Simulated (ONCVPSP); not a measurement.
**Building the ONCV potential for Sn (PBE, fully relativistic).**

| Property | Result |
| --- | --- |
| Element | tin |
| Generator | ONCVPSP 4.0.1 |
| Type | optimised norm-conserving Vanderbilt (ONCV) |
| Functional | PBE |
| Relativity | fully relativistic |
| Frozen core | [Kr] 4d10 |
| Valence charge | 4 |
| Reference configuration | 5s2 5p1.5 (charge +0.5) |
| Partial waves | 5s: rc 1.90 bohr, ncon 4, nbas 7, qcut 3.2 1/bohr, 1 projector; 5p: rc 2.15 bohr, ncon 4, nbas 7, qcut 3.5 1/bohr, 2 projectors, debl 3.6 Ha |
| Local potential | polynomial inside 1.40 bohr (lpopt 3, dvloc0 0 Ha) |
| Core correction | none |

Open shells are filled in proportion to 2j + 1.

Does the generator finish with these settings?

Yes, a potential is produced and its reference levels are reproduced.

Estimate the cutoffs (Ha) at which the residual kinetic energy of the hardest occupied pseudo-wave falls to 1 and 0.1 mHa per electron.

8.8 Ha and 23 Ha. The cutoffs count occupied waves only; projector 2 of the p channel, the hardest unoccupied one, needs 23 Ha at the loose tolerance.

What does a ghost test show?

Ghosts flagged at negative energy: s at -51.5 eV; GHOST(+) flagged for p3/2 at 112.9 eV, p1/2 at 120.8 eV. A true bound ghost makes a file unfit for plane-wave use.

Which valence shell sets the plane-wave cutoff?

5s: 9 Ha for 1 mHa per electron, against 6 Ha for 5p.

Tests: 5s2 5p2; 5s2 5p1; 5s2 5p0; 5s1 5p3. Which has the largest error in its energy relative to the reference configuration, and how large is it?

5s2 5p0, with +25 meV (all-electron minus pseudo) on +18.24 eV.

Timing: the ONCVPSP run behind this took 3 s of wall time on one thread (processor not recorded).
